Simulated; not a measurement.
Input (B3LYP-D3(BJ)/def2-TZVP):

Input:
```yaml
crystal:
  periodic: [false, false, false]
  atoms:
    - {symbol: Se, position_ang: [-0.51498044, 0.46301719, 0.03222098]}
    - {symbol: H, position_ang: [0.54433713, -0.51864112, -0.03676271]}
basis:
  gaussian:
    orbitals: def2-TZVP
hamiltonian:
  xc: b3lyp
  dispersion: d3bj
magnetization: {spin_polarized: true, initial_magnetization: 1}
relax: {f_tol: 0.002, max_steps: 150}
```

End of the output:

```
mean field: 0.16 GiB planned
mean field evaluation 1: about -65365.7424 eV, gradient 6.4e0 eV
mean field evaluation 2: about -65365.8856 eV, gradient 2.6e0 eV
mean field evaluation 4: about -65365.9133 eV, gradient 2.1e-1 eV
mean field evaluation 8: about -65365.9176 eV, gradient 1.8e-3 eV
mean field -65365.91761170 eV, -2402.1531656196 hartree, gradient 7.6e-5 eV, S^2 0.752703; 0 other end points of the search recorded, 0 dependent functions left out
the calculation of the forces begins
reference -65365.91776975 eV, -2402.1531714280 hartree; 18, 17 occupied and 36, 37 virtual orbitals, 392 factors
relax step   1: F+E_penalty+E_count = -65365.93777019 eV  Δ(F+E_penalty+E_count) = +0.000e0 eV  max|allowed force component| = 4.800e-1 eV/Å  Δτ_max = 0.0000 Å  (25 SCF iters, accepted)
these checks for a lower state are left out or cut short: starts, cluster_reference, orbital_swaps, neighbouring_geometries, increment
integrals: 0.01 GiB planned
392 factors; integrals over basis functions are off by at most 3.2e-4 eV
mean field: 0.16 GiB planned
mean field evaluation 16: about -65365.9210 eV, gradient 7.3e-1 eV
mean field -65365.92648479 eV, -2402.1534916997 hartree, gradient 2.1e-5 eV, S^2 0.752726; 0 other end points of the search recorded, 0 dependent functions left out
the calculation of the forces begins
reference -65365.92664329 eV, -2402.1534975244 hartree; 18, 17 occupied and 36, 37 virtual orbitals, 392 factors
relax step   2: F+E_penalty+E_count = -65365.94664208 eV  Δ(F+E_penalty+E_count) = -8.872e-3 eV  max|allowed force component| = 9.773e-2 eV/Å  Δτ_max = 0.0114 Å  (32 SCF iters, accepted)
these checks for a lower state are left out or cut short: starts, cluster_reference, orbital_swaps, neighbouring_geometries, increment
integrals: 0.01 GiB planned
392 factors; integrals over basis functions are off by at most 3.2e-4 eV
mean field: 0.16 GiB planned
mean field -65365.92689957 eV, -2402.1535069427 hartree, gradient 9.3e-6 eV, S^2 0.752732; 0 other end points of the search recorded, 0 dependent functions left out
the calculation of the forces begins
reference -65365.92705818 eV, -2402.1535127716 hartree; 18, 17 occupied and 36, 37 virtual orbitals, 392 factors
relax step   3: F+E_penalty+E_count = -65365.94705670 eV  Δ(F+E_penalty+E_count) = -4.146e-4 eV  max|allowed force component| = 2.144e-3 eV/Å  Δτ_max = 0.0031 Å  (25 SCF iters, accepted)
these checks for a lower state are left out or cut short: starts, cluster_reference, orbital_swaps, neighbouring_geometries, increment
integrals: 0.01 GiB planned
392 factors; integrals over basis functions are off by at most 3.2e-4 eV
mean field: 0.16 GiB planned
mean field evaluation 32: about -65365.9269 eV, gradient 4.2e-3 eV
mean field -65365.92689978 eV, -2402.1535069503 hartree, gradient 1.8e-5 eV, S^2 0.752733; 0 other end points of the search recorded, 0 dependent functions left out
the calculation of the forces begins
reference -65365.92705839 eV, -2402.1535127792 hartree; 18, 17 occupied and 36, 37 virtual orbitals, 392 factors
relax step   4: F+E_penalty+E_count = -65365.94705691 eV  Δ(F+E_penalty+E_count) = -2.035e-7 eV  max|allowed force component| = 4.825e-6 eV/Å  Δτ_max = 0.0001 Å  (19 SCF iters, accepted)
integrals: 0.01 GiB planned
392 factors; integrals over basis functions are off by at most 3.2e-4 eV
mean field: 0.16 GiB planned
mean field -65365.92689978 eV, -2402.1535069503 hartree, gradient 1.8e-5 eV, S^2 0.752733; 1 other end points of the search recorded, 0 dependent functions left out
the calculation of the forces begins
reference -65365.92705839 eV, -2402.1535127792 hartree; 18, 17 occupied and 36, 37 virtual orbitals, 392 factors
Total energy: -65365.94721552 eV, -2402.1542535401 hartree
Atom 0 at    -0.525615     0.472872     0.032913 Å, force    -0.000005     0.000004     0.000000 eV/Å
Atom 1 at     0.554971    -0.528496    -0.037455 Å, force     0.000005    -0.000004    -0.000000 eV/Å
Dipole moment:     0.083512    -0.077390    -0.005438 e Å
```
